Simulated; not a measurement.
Worked example: the enthalpy of CBrCl3 + CBr3F → CBrCl2F + CBr3Cl

Species: CBrCl3 (bromotrichloromethane) `ClC(Cl)(Cl)Br`, singlet; CBr3F `FC(Br)(Br)Br`, singlet; CBrCl2F (bromodichlorofluoromethane) `FC(Cl)(Cl)Br`, singlet; CBr3Cl (tribromochloromethane) `ClC(Br)(Br)Br`, singlet. The partners trade Cl for F; both sit on C, so the bond types are kept.

Shapes, held fixed at every level: PBE0-D4/def2-TZVP. Programs: an electronic-structure code. The zero-point and thermal terms to 298 K, harmonic and unscaled (PBE0-D4/def2-TZVP), stand in the table.

At CCSD/def2-SVP; 1 Eh = 2625.50 kJ/mol:

| species | energy (Eh) | H(298 K) − E (kJ/mol) | tabulated ΔfH (kJ/mol) |
| --- | --- | --- | --- |
| CBrCl3 | -3988.755036 | 41.6 | -43.0 |
| CBr3F | -7854.466441 | 43.1 | -132.3 |
| CBrCl2F | -3628.806723 | 45.0 | -240.0 |
| CBr3Cl | -8214.418470 | 39.9 | +53.0 |

Work out the reaction enthalpy at 298 K from the calculation and from the table of heats.


1. Electronic: (-3628.806723) + (-8214.418470) − [(-3988.755036) + (-7854.466441)] = -0.003716 Eh = -9.8 kJ/mol.
2. Zero-point and thermal: (45.0) + (39.9) − [(41.6) + (43.1)] = +0.2 kJ/mol.
3. Computed ΔH = -9.6 kJ/mol.
4. From the heats of formation (Active Thermochemical Tables): (-240.0) + (53.0) − [(-43.0) + (-132.3)] = -11.7 kJ/mol.
5. Computed less tabulated: +2.1 kJ/mol. Tabulated heats carry uncertainties of their own.

Relativity is left out for Br. Outer-core shells of Br are correlated, in sets that cover them unevenly.

Cost: 8 timed runs behind this (inputs of 5 atoms) took 1.4 s to 2 min of wall time each (median 22 s), on 2 to 4 threads of various AMD EPYC and Arm Neoverse processors (where recorded), plus one NVIDIA H100 GPU for 2 of the runs. Launch command of the longest: `dft run in.yaml --threads 4 --pin off --events-out ev --progress --plain --max-ram 10444MiB`. Some hosts and some GPUs were shared, and the program was a development build.
